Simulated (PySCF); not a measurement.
Spectra and structures to be paired. The calculation used TDDFT CAM-B3LYP/def2-SVPD, vertical, gas phase, core orbitals frozen in the response in PySCF. Geometries: GFN2-xTB; one conformer of each isolated species. Triplets are in the Tamm–Dancoff approximation.

A. `C[C@@H]([SiH2]P)[SiH2]C=O`
B. `C=C[C@@H]1C=C(C)[C@@H]1F`
C. `CCC#C/C=C/CF`
D. `C=C[C@](C)(F)C#CC`
E. `N#C/C([SiH3])=C\[SiH2]F`

Lowest singlet levels (six at most, fewer where fewer were computed) with oscillator strengths:

1. 198 nm (f 0.001); 185 nm (f 0.003); 179 nm (f 0.025); 175 nm (f 0.010); 169 nm (f 0.019); 166 nm (f 0.214); T1 4.52 eV
2. 384 nm (f 0.000); 201 nm (f 0.008); 194 nm (f 0.004); 192 nm (f 0.018); 187 nm (f 0.001); 186 nm (f 0.003); T1 2.55 eV
3. 191 nm (f 0.283); 178 nm (f 0.034); 172 nm (f 0.002); 171 nm (f 0.032); 167 nm (f 0.034); 164 nm (f 0.086); T1 4.33 eV
4. 231 nm (f 0.000); 211 nm (f 0.333); 194 nm (f 0.000); 183 nm (f 0.001); 169 nm (f 0.092); 164 nm (f 0.006); T1 3.49 eV
5. 230 nm (f 0.000); 223 nm (f 0.425); 197 nm (f 0.000); 194 nm (f 0.001); 177 nm (f 0.001); 172 nm (f 0.051); T1 3.46 eV

Question: Which spectrum belongs to which structure?

Answer: 1 = D, 2 = A, 3 = B, 4 = E, 5 = C.
- A: S1 at 3.23 eV, HOMO→LUMO (70%), HOMO-1→LUMO (26%); Löwdin shares by element: HOMO oxygen 34%, phosphorus 18%, carbon 14% or more, silicon 8% or more (atoms not listed hold the other 26%); LUMO carbon 39% or more, oxygen 34%, silicon 13% or more, hydrogen 6% or more; HOMO -8.37 and LUMO -0.40 eV.
- B: S1 at 6.51 eV, HOMO→LUMO (93%); Löwdin shares by element: HOMO carbon 71% or more (atoms not listed hold the other 29%); LUMO carbon 60% or more (atoms not listed hold the other 40%); HOMO -8.59 and LUMO 0.85 eV.
- C: S1 at 5.39 eV, HOMO-1→LUMO (95%); Löwdin shares by element: HOMO carbon 82% or more (atoms not listed hold the other 19%); LUMO carbon 76% or more (atoms not listed hold the other 24%); HOMO -7.89 and LUMO 0.45 eV; point group Cs, 2 of its 6 listed states under f = 0.0005.
- D: S1 at 6.26 eV, HOMO→LUMO+3 (29%), HOMO→LUMO+2 (22%), HOMO→LUMO (10%); Löwdin shares by element: HOMO carbon 83% or more (atoms not listed hold the other 17%); LUMO carbon 57% or more (atoms not listed hold the other 43%); HOMO -8.83 and LUMO 1.12 eV.
- E: S1 at 5.36 eV, HOMO-1→LUMO (97%); Löwdin shares by element: HOMO carbon 64%, nitrogen 18% (atoms not listed hold the other 19%); LUMO carbon 66%, nitrogen 12% (atoms not listed hold the other 22%); HOMO -9.84 and LUMO -1.25 eV; point group Cs, 2 of its 6 listed states under f = 0.0005.
C and E have S1 within 0.03 eV of each other; their strongest listed levels stand at 5.56 eV (f 0.425) and 5.87 eV (f 0.333).

Cost: 5 timed runs behind this (TDDFT CAM-B3LYP/def2-SVPD; inputs of 13 to 18 atoms) took 42 s to 2.8 min of wall time each (median 74 s), on one thread of various Arm Neoverse and Intel Xeon processors. The hosts were shared with other jobs.
